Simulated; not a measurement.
Input (wB97M-V/def2-TZVPD):

Input:
```yaml
crystal:
  periodic: [false, false, false]
  atoms:
    - {symbol: O, position_ang: [0.02270856, 0.01175974, -1.23021290]}
    - {symbol: N, position_ang: [-0.00000000, 0.00000000, 0.00000000]}
    - {symbol: O, position_ang: [1.01027074, 0.29639100, 0.63685411]}
    - {symbol: O, position_ang: [-1.03297929, -0.30815073, 0.59335878]}
basis:
  gaussian:
    orbitals: def2-TZVPD
hamiltonian:
  xc: {name: wB97M-V}
magnetization: {spin_polarized: true, initial_magnetization: 1}
output: {forces: true}
```

Output:

```
Functional definition: wB97M-V
integrals: 0.07 GiB planned
731 factors; their error is unknown
integrals: 0.11 GiB planned
195 factors; integrals over basis functions are off by at most 2.7e-5 eV
mean field: 0.95 GiB planned
mean field evaluation 1: about -7622.0860 eV, gradient 3.8e1 eV
mean field evaluation 2: about -7620.0471 eV, gradient 4.9e1 eV
mean field evaluation 4: about -7626.4974 eV, gradient 6.1e-1 eV
mean field evaluation 8: about -7626.5027 eV, gradient 6.2e-2 eV
mean field evaluation 16: about -7626.5228 eV, gradient 3.0e-4 eV
mean field evaluation 32: about -7625.0750 eV, gradient 1.3e1 eV
mean field -7626.52277112 eV, -280.2695423958 hartree, gradient 4.3e-5 eV, S^2 0.757037; 5 other end points of the search recorded, 0 dependent functions left out
the calculation of the forces begins
reference -7626.52283916 eV, -280.2695448963 hartree; 16, 15 occupied and 141, 142 virtual orbitals, 731 factors
Total energy: -7626.52283916 eV, -280.2695448963 hartree
Atom 0 at     0.022709     0.011760    -1.230213 Å, force    -0.011960    -0.006194     0.647943 eV/Å
Atom 1 at    -0.000000     0.000000     0.000000 Å, force    -0.000000    -0.000000     0.000000 eV/Å
Atom 2 at     1.010271     0.296391     0.636854 Å, force    -0.532130    -0.156115    -0.335426 eV/Å
Atom 3 at    -1.032979    -0.308151     0.593359 Å, force     0.544090     0.162309    -0.312517 eV/Å
Dipole moment:     0.000000     0.000000    -0.000002 e Å
```

It need not be the lowest isomer of its formula.
